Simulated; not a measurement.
Starting geometry of a relaxation: H4HfO4 (intended: SMILES [OH][Hf]([OH])([OH])[OH]), every atom displaced at random, sigma 0.10 A.

```xyz
9

O      0.4831     2.0436    -1.5286
Hf     0.1184    -0.1285     0.1774
O     -1.3855     0.4929     1.5946
O     -0.7113    -1.7698    -1.3247
O      2.2876    -0.3840     0.9702
H     -0.5907     2.1166    -1.6561
H     -1.4974     0.6441     2.7485
H     -1.5447    -1.8352    -1.3212
H      2.8404    -1.1797     0.3398
```
Charge 0, spin multiplicity 1.

Task: What does the optimisation end at, by PBE0/def2-TZVP with def2 ECPs, restricted?

Result: After 13 energy evaluations the energy has fallen by 194.4 kcal/mol and the intended bonds are there. Against the start: Newly counted as bonds: O3–H7 (1.17 → 0.95 Å). The end point (S4): minimum.

Final geometry:
Bond lengths (Å): O1–Hf2 1.936, O1–H6 0.951, Hf2–O3 1.936, Hf2–O4 1.936, Hf2–O5 1.935, O3–H7 0.951, O4–H8 0.951, O5–H9 0.951; angles (°): Hf2–O1–H6 155.4, O1–Hf2–O3 109.8, O1–Hf2–O4 109.3, O1–Hf2–O5 109.3, O3–Hf2–O4 109.3, O3–Hf2–O5 109.3, O4–Hf2–O5 109.8, Hf2–O3–H7 155.4, Hf2–O4–H8 155.0, Hf2–O5–H9 155.8.

Spin–orbit coupling is left out, which matters for heavy atoms. Bonds are judged by distance (1.2 times the sum of covalent radii, 1.32 for bridging hydrogen, 1.5 where pieces are held stiffly; atoms across a flat four-ring of two O, N, S or halogen bridges, and doubly bridged s-block atoms, are not joined).
